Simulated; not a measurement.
Species: Am2+. Configuration: [Rn] 5f7. Method: non-relativistic Kohn-Sham, PBE, spin-polarised, spherical densities, point nucleus; open shells are filled with parallel spins first (spin-orbit coupling, left out, can overturn this in heavy ions); relativity is left out, which matters for an element this heavy; computed with a radial shooting solver on a logarithmic mesh with Libxc functionals.

Radial electron density D(r) = 4 pi r^2 rho(r):

r (bohr),D(r) (e/bohr),spin D(r)
0.001342,10.86,-0.00000212
0.001562,14.12,-0.00000276
0.001818,18.22,-0.00000356
0.002117,23.34,-0.00000456
0.002484,29.98,-0.00000587
0.002892,37.61,-0.00000737
0.003367,46.59,-0.00000916
0.00392,56.88,-0.0000112
0.0046,68.91,-0.0000138
0.005355,81.05,-0.0000165
0.006234,93.23,-0.0000196
0.007257,104.5,-0.0000234
0.008516,114.4,-0.0000287
0.009914,120.7,-0.0000365
0.01154,123.4,-0.0000503
0.01344,122.6,-0.0000763
0.01577,119.1,-0.000130
0.01836,115.6,-0.000229
0.02137,115.1,-0.000410
0.02488,120.3,-0.000727
0.02919,133.1,-0.00127
0.03399,150.2,-0.00199
0.03957,166.9,-0.00268
0.04606,176.9,-0.00247
0.05405,175.7,0.00140
0.06293,165.5,0.0144
0.07326,155.0,0.0478
0.08528,153.4,0.120
0.1001,163.1,0.268
0.1165,173.2,0.504
0.1356,169.8,0.843
0.1579,149.3,1.25
0.1853,124.1,1.64
0.2157,115.8,1.81
0.2511,124.4,1.62
0.2924,130.8,1.07
0.3431,115.3,0.336
0.3994,83.33,-0.0292
0.465,54.84,0.396
0.5413,43.03,1.78
0.6352,42.91,3.92
0.7395,41.46,5.83
0.8609,33.78,6.89
1.002,23.95,6.84
1.176,16.39,5.79
1.369,12.47,4.33
1.594,9.858,2.83
1.856,7.216,1.59
2.178,4.401,0.716
2.535,2.268,0.274
2.951,0.9522,0.0836
3.436,0.3214,0.0202
4.032,0.07838,0.00365
4.694,0.01523,0.000677
5.464,0.002131,0.000134
6.361,0.0002075,0.0000235

D(r) has 5 maxima, at r = 0.0120, 0.0491, 0.122, 0.288, 0.661 bohr, and minima at 0.0202, 0.0806, 0.212, 0.577 bohr, inside which lie 1.90, 11.40, 31.01, 62.46 electrons.

Timing: the calculation behind this took 0.28 s (wall time) on one thread (processor not recorded).
